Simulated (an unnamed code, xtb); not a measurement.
# Isomers of C4H10SSi in order of energy

4 gas-phase structures of C4H10SSi, from a drawn sample of its isomers (lower ones may exist). Each was relaxed with GFN2-xTB; where two conformers were screened, the lower at r2SCAN-D4/def2-SVP is listed:

A. `C=C[Si@@H](C)CS`, a singlet
B. `C=CC[Si@@H](C)S`, a singlet
C. `C=C[Si](C)(C)S`, a singlet
D. `C=CC[SiH2]CS`, a singlet

Problem. Which do you expect lowest at r2SCAN-D4/def2-SVP, and how would the others follow?

Solution. Calculated order at r2SCAN-D4/def2-SVP: C (0.0), B (8.2), A (29.7), D (38.3) kcal/mol.

Energies above the lowest of each column, in kcal/mol; the last columns are at PBE0-D3(BJ)/def2-SVP geometries and were run for some of them only (a dash: not run or not comparable):

```csv
structure,GFN2-xTB,HF/STO-3G,r2SCAN-D4/def2-SVP,PBE0-D3(BJ)/def2-SVP,CCSD(T)/def2-SVP + ΔMP2/def2-TZVPP
C,9.2,0.0,0.0,0.0,0.0
B,0.0,10.4,8.2,6.7,8.8
A,29.1,23.0,29.7,29.1,29.1
D,20.8,32.0,38.3,–,–
```

CCSD(T)/def2-SVP + ΔMP2/def2-TZVPP puts C lowest of those it was run on; GFN2-xTB picks B. Flexible structures stand in one conformer each, not always the lowest. Frequencies (GFN2-xTB) were run for A, B, C alone. ΔMP2 is the change of the MP2 energy from the smaller to the larger basis.

Over these structures GFN2-xTB departs from r2SCAN-D4/def2-SVP by 8.6 kcal/mol on average once a common shift is removed. The r2SCAN-D4/def2-SVP energy: about 1.8 s on a shared host (unnamed code, xtb 6.7.1).

Hardware used for the timed runs behind this: 2 threads of Intel Xeon 6975P-C (Granite Rapids). The machines were shared, and the unnamed code was a development build.
